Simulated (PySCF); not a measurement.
From one molecule to another.

First species: C5H9ClSi2.
Z-matrix (Å and degrees, GFN2-xTB geometry), rows numbered from 1:
```
Si
C   1  1.9038
Si  2  1.8983  1  114.99
Cl  3  2.0321  2  109.91  1   -66.83
C   3  1.8900  2  115.09  1    62.54
C   5  1.3369  3  109.02  2   116.21
C   6  1.4580  5  116.48  3     1.05
C   7  1.3369  6  116.56  5     0.15
H   1  1.4619  2  109.94  3    57.69
H   1  1.4661  2  108.34  3   177.46
H   1  1.4640  2  109.31  3   -63.41
H   2  1.0894  1  108.77  3  -121.80
H   2  1.0889  1  109.03  3   122.56
H   5  1.0764  3  128.42  2   -62.71
H   6  1.0807  5  124.18  3  -179.27
H   7  1.0806  6  119.38  5   179.80
H   8  1.0765  3  128.69  2    62.57
```

Second species: C6H7F2NSi.
SMILES: `C=C1C[C@@](C#N)(C(F)F)[SiH2]1`

Levels: PBE0/pcSseg-1 for dipole moment, HOMO energy, LUMO energy and HOMO–LUMO gap; GFN2-xTB for rotational constant A and rotational constant C. Geometries: GFN2-xTB. Each species is one conformer at its optimised geometry, gas phase, non-relativistic unless stated. Electronic properties by PySCF.

The conformers computed, where there is a choice (atom-mapped SMILES and torsion angles):
- `[SiH3:1][CH2:2][Si:3]1([Cl:4])[CH:5]=[CH:6][CH:7]=[CH:8]1`: Si1–C2–Si3–Cl4 -67°
- `[CH2:1]=[C:2]1[CH2:3][C@@:4]([C:5]#[N:6])([CH:7]([F:8])[F:9])[SiH2:10]1`: C3–C4–C7–F8 52°

Values for the first species:

| Item | Value |
| --- | --- |
| Dipole moment | 1.92 D |
| HOMO energy | -6.86 eV |
| LUMO energy | -1.86 eV |
| HOMO–LUMO gap | 5.00 eV |
| Rotational constant A | 1.643 GHz |
| Rotational constant C | 0.695 GHz |

Question: Estimate the same properties for the second species, and the change in each.

Answer: 
```
             property      first     second  second less first
        dipole moment     1.92 D     4.04 D            +2.12 D
          HOMO energy   -6.86 eV   -8.14 eV           -1.28 eV
          LUMO energy   -1.86 eV   -1.17 eV           +0.69 eV
        HOMO–LUMO gap    5.00 eV    6.97 eV           +1.97 eV
rotational constant A  1.643 GHz  1.517 GHz         -0.126 GHz
rotational constant C  0.695 GHz  0.791 GHz         +0.096 GHz
```

On the first: The dipole matches unit charges of opposite sign 0.40 Å apart (1 e·Å = 4.8032 D).

On the second: The dipole equals about 13.5 × 10⁻³⁰ C·m (1 D = 3.33564 × 10⁻³⁰ C·m).

Of two timed runs behind this (PBE0/pcSseg-1 NMR shielding; inputs of 17 atoms), the shorter needed 62 s of wall time and the longer 77 s, on one thread of Arm Neoverse N1. The hosts were shared with other jobs.
